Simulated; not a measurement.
All-electron atom: Hs+ in [Rn] 5f14 6d5 7s2.

Calculated with a radial shooting solver on a logarithmic mesh with Libxc functionals: scalar-relativistic Kohn-Sham, Wu-Cohen GGA, spin-unpolarised, spherical densities, point nucleus.

Energy parts (eV):
total: -1159805.10
kinetic: 1509277.77
electron-nucleus: -3068226.33
Hartree: 416418.87
exchange-correlation: -17275.42

Orbitals (lengths in bohr, moments of r in powers of bohr):
orbital,occ.,eigenvalue (eV),<1/r>
1s,2,-175157.6,173.9
2s,2,-35036.46,40.92
2p,6,-26833.55,29.84
3s,2,-9290.789,14.65
3p,6,-7094.101,11.65
3d,10,-5687.902,10.55
4s,2,-2599.855,6.402
4p,6,-1889.696,5.267
4d,10,-1354.105,4.726
4f,14,-841.5183,4.376
5s,2,-652.2872,3.009
5p,6,-419.2282,2.478
5d,10,-228.0641,2.104
5f,14,-52.8437,1.628
6s,2,-115.6108,1.328
6p,6,-56.9648,1.013
6d,5,-14.1510,0.6563
7s,2,-15.8656,0.4891
7p,0,-7.1308,0.3304

The highest occupied level is 6d at -14.151 eV. Summed over all electrons, <r^2> = 71.47 bohr^2, which gives a Langevin (diamagnetic) susceptibility term of -56.6 x 10^-6 cm^3/mol. For comparison, the ionisation energy in NIST's Atomic Spectra Database is 18.2 eV (semi-empirical). In exact Kohn-Sham theory the highest level is minus the ionisation energy, but local and semilocal functionals leave it too shallow, through self-interaction and a potential that decays too fast; potentials with the right tail come closer.

Run on one thread of a shared host, so times are rough (Arm Neoverse V2): 0.23 s of CPU time, 0.23 s wall, 16 iterations on 2686 mesh points.

Beside tabulated values, note that spin-unpolarised runs miss the spin-polarisation part of the exchange energy of open shells, and scalar-relativistic runs lack spin-orbit coupling.
